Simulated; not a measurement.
Geometry (Å), basis def2-TZVP:
```xyz
2

Br     0.68735     0.03561    -0.01562
H     -0.71419     0.00578     0.00173
```

Output of a run of the program:

```
WARN dft: RAYON_NUM_THREADS=1 ignored (pool sized by the plan → 1); use --threads N
Functional definition: B3LYP
integrals: 0.01 GiB planned
457 factors; their error is unknown
mean field: 0.12 GiB planned
mean field evaluation 1: about -70063.0969 eV, gradient 7.6e0 eV
mean field evaluation 2: about -70063.1705 eV, gradient 4.1e0 eV
mean field evaluation 4: about -70063.2177 eV, gradient 8.9e-2 eV
mean field evaluation 8: about -70063.5671 eV, gradient 3.4e-2 eV
mean field -70063.56709616 eV, -2574.7885999923 hartree, gradient 2.2e-5 eV, S^2 0.000000; 0 other end points of the search recorded, 0 dependent functions left out
the calculation of the forces begins
reference -70063.56725307 eV, -2574.7886057588 hartree; 18, 18 occupied and 36, 36 virtual orbitals, 457 factors
relax step   1: F+E_penalty+E_count = -70063.58574090 eV  Δ(F+E_penalty+E_count) = +0.000e0 eV  max|allowed force component| = 6.076e-1 eV/Å  Δτ_max = 0.0000 Å  (23 SCF iters, accepted)
these checks for a lower state are left out or cut short: starts, cluster_reference, orbital_swaps, neighbouring_geometries, increment
integrals: 0.01 GiB planned
457 factors; their error is unknown
mean field: 0.12 GiB planned
mean field evaluation 16: about -70063.2245 eV, gradient 1.1e-3 eV
mean field -70063.57357868 eV, -2574.7888382207 hartree, gradient 7.7e-6 eV, S^2 0.000000; 0 other end points of the search recorded, 0 dependent functions left out
the calculation of the forces begins
reference -70063.57373575 eV, -2574.7888439930 hartree; 18, 18 occupied and 36, 36 virtual orbitals, 457 factors
relax step   2: F+E_penalty+E_count = -70063.59222063 eV  Δ(F+E_penalty+E_count) = -6.480e-3 eV  max|allowed force component| = 1.307e-1 eV/Å  Δτ_max = 0.0089 Å  (29 SCF iters, accepted)
these checks for a lower state are left out or cut short: starts, cluster_reference, orbital_swaps, neighbouring_geometries, increment
integrals: 0.01 GiB planned
457 factors; their error is unknown
mean field: 0.12 GiB planned
mean field -70063.57391415 eV, -2574.7888505488 hartree, gradient 7.8e-6 eV, S^2 0.000000; 0 other end points of the search recorded, 0 dependent functions left out
the calculation of the forces begins
reference -70063.57407126 eV, -2574.7888563224 hartree; 18, 18 occupied and 36, 36 virtual orbitals, 457 factors
relax step   3: F+E_penalty+E_count = -70063.59255529 eV  Δ(F+E_penalty+E_count) = -3.347e-4 eV  max|allowed force component| = 2.816e-3 eV/Å  Δτ_max = 0.0025 Å  (29 SCF iters, accepted)
these checks for a lower state are left out or cut short: starts, cluster_reference, orbital_swaps, neighbouring_geometries, increment
integrals: 0.01 GiB planned
457 factors; their error is unknown
mean field: 0.12 GiB planned
mean field evaluation 32: about -70063.2249 eV, gradient 8.4e-5 eV
mean field -70063.57391432 eV, -2574.7888505553 hartree, gradient 7.8e-6 eV, S^2 0.000000; 0 other end points of the search recorded, 0 dependent functions left out
the calculation of the forces begins
reference -70063.57407143 eV, -2574.7888563289 hartree; 18, 18 occupied and 36, 36 virtual orbitals, 457 factors
relax step   4: F+E_penalty+E_count = -70063.59255545 eV  Δ(F+E_penalty+E_count) = -1.583e-7 eV  max|allowed force component| = 8.072e-6 eV/Å  Δτ_max = 0.0001 Å  (29 SCF iters, accepted)
integrals: 0.01 GiB planned
457 factors; their error is unknown
mean field: 0.12 GiB planned
mean field -70063.57391432 eV, -2574.7888505553 hartree, gradient 7.8e-6 eV, S^2 0.000000; 1 other end points of the search recorded, 0 dependent functions left out
the calculation of the forces begins
reference -70063.57407143 eV, -2574.7888563289 hartree; 18, 18 occupied and 36, 36 virtual orbitals, 457 factors
Total energy: -70063.59271256 eV, -2574.7895413777 hartree
Atom 0 at     0.698776     0.035858    -0.015763 Å, force     0.000008     0.000000    -0.000000 eV/Å
Atom 1 at    -0.725621     0.005538     0.001868 Å, force    -0.000008    -0.000000     0.000000 eV/Å
Dipole moment:    -0.191925    -0.004085     0.002376 e Å
```

### Question
Write an input that produces this run.

### Answer
One answer among several that fit: 
Input:
```yaml
crystal:
  periodic: [false, false, false]
  atoms:
    - {symbol: Br, position_ang: [0.68734634, 0.03561461, -0.01562159]}
    - {symbol: H, position_ang: [-0.71419129, 0.00578146, 0.00172621]}
basis:
  gaussian:
    orbitals: def2-TZVP
hamiltonian:
  xc: b3lyp
  dispersion: d3bj
relax: {f_tol: 0.002, max_steps: 150}
```
